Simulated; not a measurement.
Spin states of RuH2, started bent 150. Each multiplicity (1, 3, 5, 7) was relaxed separately, from its own r2SCANh/def2-TZVP with def2 ECPs geometry; that of the singlet:

```xyz
3

Ru    -0.0161     0.0046    -0.6830
H      1.1851    -0.0248     0.3137
H     -1.1690     0.0201     0.3694
```

Charge 0. Energies are electronic, without zero-point terms. Only these multiplicities were tried. The multiplicity alone is fixed; the spatial state is the one that the search reached.

Problem. Which multiplicity is lowest with CCSD(T)/def2-TZVP with def2 ECPs (restricted for the singlet, unrestricted otherwise), and by how much?

Solution. Triplet < quintet < singlet < septet. The triplet lies lowest; the quintet follows 10.2 kcal/mol above it.

| state | ΔE (kcal/mol) | <S²> of the reference | point group | bonding | Hessian |
|---|---|---|---|---|---|
| singlet | 22.3 | 0.00 | C2v | same bonds, bent, 90° | minimum |
| triplet | 0.0 | 2.11 | C2v | same bonds, bent, 97° | minimum |
| quintet | 10.2 | 6.04 | C2v | same bonds, bent, 144° | minimum |
| septet | 68.1 | 12.01 | C2v | same bonds, bent, 88° | minimum |

- singlet: distances Ru1–H2 1.554 Å, Ru1–H3 1.554 Å; angles at Ru1 90°.
- triplet: distances Ru1–H2 1.571 Å, Ru1–H3 1.571 Å; angles at Ru1 97°.
- quintet: distances Ru1–H2 1.694 Å, Ru1–H3 1.694 Å; angles at Ru1 144°.
- septet: distances Ru1–H2 1.748 Å, Ru1–H3 1.748 Å; angles at Ru1 88°.

Frozen orbitals beyond the core potentials: 0. Spin–orbit coupling is left out, which matters for heavy atoms.
singlet: The log notes that the restricted HF determinant, a minimum among restricted ones, is lowered by spin polarisation, as is common in HF with low-lying triplets, stretched bonds or diradicals.
triplet: <S²> of the reference determinant is 2.11 against 2.00 for a pure state.
